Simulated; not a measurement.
Reactions of GeH$_{6}$O$_{2}$Si (`O[SiH2][O][GeH3]`).

Calculated with an electronic-structure code (gas phase, PBE0-D4/def2-TZVP geometries, no zero-point term in ΔE). CCSD(T)/CBS is the MP2 limit (def2-TZVPP, def2-QZVPP) plus CCSD(T) − MP2 in def2-TZVPP, frozen cores. This one scheme is used for every species. Functionals use def2-TZVPP. B3LYP here is the variant with VWN-RPA as its local correlation; programs differ in this. For Ge outer-core shells are correlated without core-valence functions, which leaves a few kJ/mol of doubt a bond. Scalar relativity is left out up to krypton. One conformer a species, not always the lowest.

```tsv
reaction	B3LYP-D4 (kJ/mol)	r2SCAN-D4 (kJ/mol)	PBE-D4 (kJ/mol)	CCSD(T)/CBS(def2) (kJ/mol)
`O[SiH2][O][GeH3]` + `[SiH3]CS` → `O[SiH2]SC[SiH3]` + `[OH][GeH3]`	67	62	50	66
`O[SiH2][O][GeH3]` + `C=C[SiH3]` → `C=C[SiH2][GeH3]` + `O[SiH2]O`	19	12	0	17
`O[SiH2][O][GeH3]` → `[OH][GeH3]` + `O[SiH]`	307	326	293	314
`O[SiH2][O][GeH3]` + NH₃ → `N[SiH2][O][GeH3]` + H₂O	49	50	45	46
```

Largest T1 diagnostic: 0.016, for `O[SiH]`.

Wall-clock times of runs on species here: MP2/def2-QZVPP single point (7 runs), 4.9 to 57 s each. They ran on 2 to 4 threads of various Arm Neoverse and Intel Xeon processors (where recorded). Some shared hosts; development build.
